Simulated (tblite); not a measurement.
Compound: C₆H₁₁PSi.
Atom-mapped SMILES: `[CH:1]#[C:2][P:3]([CH:4]=[CH2:5])[SiH:6]([CH3:7])[CH3:8]` (hydrogens: H9 on C1; H10 on C4; H11, H12 on C5; H13 on Si6; H14, H15, H16 on C7; H17, H18, H19 on C8)

Structure used (GFN2-xTB), in Å, numbered top down from 1:
```
atom  x, y, z in Å
C1     2.2053    2.3496    0.2686
C2     1.5764    1.3823    0.6101
P3     0.6634    0.0464    1.2941
C4     1.5908   -1.3600    0.6353
C5     2.7854   -1.3172    0.0650
Si6   -1.0253    0.0485   -0.2122
C7    -2.0193    1.6314    0.1406
C8    -2.0769   -1.4980    0.1505
H9     2.7535    3.1767   -0.0781
H10    1.1000   -2.3098    0.8161
H11    3.2927   -2.2115   -0.2598
H12    3.2956   -0.3829   -0.1017
H13   -0.5992    0.0298   -1.6255
H14   -1.4044    2.5144   -0.0021
H15   -2.3815    1.6461    1.1646
H16   -2.8791    1.7124   -0.5161
H17   -3.0058   -1.4748   -0.4097
H18   -2.3288   -1.5654    1.2053
H19   -1.5525   -2.4086   -0.1222
```

Level: GFN2-xTB in tblite, geometry and Hessian alike; calculated harmonic values, unscaled, isolated species. This tight-binding method is rough: wavenumbers can miss measured ones by several per cent, in bad cases by 10 to 20. Modes of hydrogen on silicon can be 10 to 20 % off. One conformer, not necessarily the lowest.

Harmonic wavenumbers (cm⁻¹): 26.2, 66.4, 75.8, 101.3, 107.5, 120.1, 134.6, 154.5, 173.4, 199.8, 284.2, 286.5, 404.1, 459.6, 545.2, 581.0, 615.8, 622.9, 654.9, 676.0, 690.1, 713.6, 754.4, 798.0, 826.9, 831.4, 844.5, 872.2, 998.6, 1005.6, 1253.1, 1366.8, 1368.5, 1394.6, 1479.3, 1482.3, 1484.0, 1489.5, 1643.6, 2139.3, 2185.5, 3020.5, 3032.4, 3037.3, 3043.2, 3047.5, 3049.3, 3051.9, 3085.0, 3115.7, 3365.6.

A = 1834, B = 1103, C = 780.7 MHz; mass 142.037 u (most abundant isotopes); point group C1, symmetry number 1.

Question: What is the zero-point energy?

Answer: ½Σν̃ = 31380 cm⁻¹ = 375.39 kJ/mol.

Question: What is S at 400 K and 1 bar for an ideal gas of classical rigid rotors and harmonic oscillators?

Answer: Translation 176.77, rotation 127.93, vibration 235.17: S = 539.9 J/(mol K).

Question: And Cp and H(400 K) − H(0)?

Answer: Cp = 231.32 J/(mol K), of which vibrations give 198.07 (their classical limit is 51 R = 424.0); H(400 K) − H(0) = 58.55 kJ/mol without the zero-point energy, 45.25 from vibrations.

Question: How do the functions run with temperature in this model?

Answer: 
```tsv
T (K)	S (J/(mol K))	Cp (J/(mol K))	H − H(0) (kJ/mol)	G − H(0) (kJ/mol)	ln q(vib)
50	260.4	71.9	2.45	-10.57	1.09
100	321.6	105.1	6.96	-25.20	3.21
298.15	477.4	194.3	36.81	-105.53	11.10
373.15	524.1	222.3	52.46	-143.11	13.76
500	594.7	260.5	83.20	-214.18	17.98
750	711.1	313.5	155.41	-377.95	25.45
1000	806.6	349.8	238.58	-568.02	32.00
```

q(vib) and H(0) count from the zero-point level.

Question: Blend soft modes into free rotors: weight 1/[1 + (100 cm⁻¹/ν̃)⁴] for the oscillator and the rest for a rotor with moment μB/(μ + B), μ = h/(8π²ν), B = 10⁻⁴⁴ kg m². What vibrational entropy results?

Answer: 212.63 J/(mol K) in place of 235.17, which changes −T·S at 400 K by +9.02 kJ/mol.

Question: What must be added to the electronic energy to get the Gibbs energy at 400 K and 1 bar?

Answer: ZPE + [H(400 K) − H(0)] − T·S = 375.39 + 58.55 − 215.95 = 217.99 kJ/mol.

Hindered rotation and anharmonicity are outside this model. Other conformers, if any are populated, would add a mixing term that is left out. The structure is chiral; the term R ln 2 for an equal mix with its mirror image is left out.

Time and hardware: the GFN2-xTB harmonic vibrations run behind this (19 atoms in its input) needed 1.5 s of wall time on one thread of Arm Neoverse N1. The host was shared, so the time is rough.
